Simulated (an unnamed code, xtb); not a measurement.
Breaking the C1–H4 bond in dimethyl selenide (SMILES C[Se]C) (multiplicity 1 held, fragments rigid). Energies count from the point at 1.088 Å.
Geometry at that point (charge 0, multiplicity 1):
```xyz
9

C      1.44143    -0.25392     0.82996
Se     0.01352     0.12219    -0.46064
C     -1.48828    -0.16951     0.76637
H      1.35596    -1.27459     1.19691
H      2.38542    -0.13533     0.30226
H      1.39575     0.45248     1.65619
H     -1.47767    -1.19296     1.13541
H     -2.40011     0.00253     0.19840
H     -1.43789     0.53411     1.59469
```

```tsv
level	energy at R = 3.482 Å (kJ/mol)	cost
GFN2-xTB	489.4	-
R-HF/cc-pVDZ	750.1	-
U-HF/cc-pVDZ	362.5	-
R-MP2/cc-pVDZ	573.8	-
U-MP2/cc-pVDZ	443.3	-
R-SCS-MP2/cc-pVDZ	551.6	-
U-SCS-MP2/cc-pVDZ	448.8	-
R-CCSD/cc-pVDZ	498.8	-
U-CCSD/cc-pVDZ	439.9	-
R-CCSD(T)/cc-pVDZ	389.3	-
U-CCSD(T)/cc-pVDZ	439.7	-
CASSCF(2,2)/cc-pVDZ	411.2	-
SC-NEVPT2 on CASSCF(2,2)/cc-pVDZ	438.8	×1
FIC-NEVPT4(SD) on CASSCF(2,2)/cc-pVDZ	440.9	×1
FIC-MRCISD on CASSCF(2,2)/cc-pVDZ	440.1	-
FIC-MRCISD+Q on CASSCF(2,2)/cc-pVDZ	442.0	×1
```

The rows run from 362.5 (U-HF/cc-pVDZ) to 750.1 kJ/mol (R-HF/cc-pVDZ). In cc-pVDZ the value moves U-HF 362.5, U-MP2 443.3, U-CCSD 439.9, U-CCSD(T) 439.7, a shift of 77.2 from U-HF to U-CCSD(T). At this stretched bond R-CCSD (498.8) ends too high and R-CCSD(T) (389.3) falls too low beside the NEVPT and MRCI rows (438.8 to 442.0 kJ/mol): this is a failure of coupled cluster on a closed-shell reference, not the bond's true energy.

Restricted levels (R-, RO-) in cc, def2 and unpolarised 6-31G sets keep to the state of the molecule at rest. Unrestricted levels (U-) break spin symmetry where that is lower. Active spaces are followed from a long bond inwards. Levels need not reach the same state.

Frozen-core correlation. Filled d and f shells under p-block atoms count as core.

Doubts at one or more of the structures used: a restricted determinant that unrestricted orbitals would lower (R-HF/cc-pVDZ, R-MP2/cc-pVDZ, R-SCS-MP2/cc-pVDZ, R-CCSD/cc-pVDZ, R-CCSD(T)/cc-pVDZ); a spin-contaminated determinant (U-HF/cc-pVDZ, U-MP2/cc-pVDZ, U-SCS-MP2/cc-pVDZ, U-CCSD/cc-pVDZ, U-CCSD(T)/cc-pVDZ); other coupled-cluster roots lie near (R-CCSD/cc-pVDZ, R-CCSD(T)/cc-pVDZ); T1 above 0.05 (R-CCSD/cc-pVDZ, R-CCSD(T)/cc-pVDZ).

Codes used: unnamed code (Gaussian basis) for Hartree–Fock, density functionals and correlated methods; xtb for the GFN methods. Each number belongs to the level named beside it. The GFN methods have no spin term and hold the electronic entropy of 300 K.

Costs are rough ratios of core time to SC-NEVPT2 on CASSCF(2,2)/cc-pVDZ (about 7 s over the structures, on one shared machine); a dash marks a level with no comparable run of its own.

The unnamed code is an electronic-structure program.
